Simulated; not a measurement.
Calculated with an electronic-structure code (gas phase, PBE0-D4/def2-TZVP geometries, no zero-point term in ΔE). CCSD(T)/CBS is the MP2 limit (def2-TZVPP, def2-QZVPP) plus CCSD(T) − MP2 in def2-TZVPP, frozen cores. Functionals use def2-TZVPP. Each species was taken in one conformer, which may not be the lowest.

Consider the formal exchange of groups at a B–C bond: `C=C([SiH3])BC` + `CCN` → `CBC(C)N` + `C=C[SiH3]`.

| level | ΔE (kJ/mol) |
| --- | --- |
| ωB97M-V | 25.8 |
| PBE | 28.0 |

Question: What does CCSD(T)/CBS give? (Best estimate.)

Answer: Computed: +27.4 kJ/mol. The listed levels differ from it by -1.6, 0.6 kJ/mol.

Largest T1 diagnostic among the species: 0.011.

CCSD(T)/CBS has its own doubt, a few kJ/mol and more with outer-core shells, so smaller differences from it don't rank the levels.

Wall times of runs on species here: CCSD(T)/def2-TZVPP single point (4 runs), 19 s to 15 min each. They ran on 2 to 4 threads of Arm Neoverse N1 or Arm Neoverse V1 (where recorded). Some shared hosts; development build.
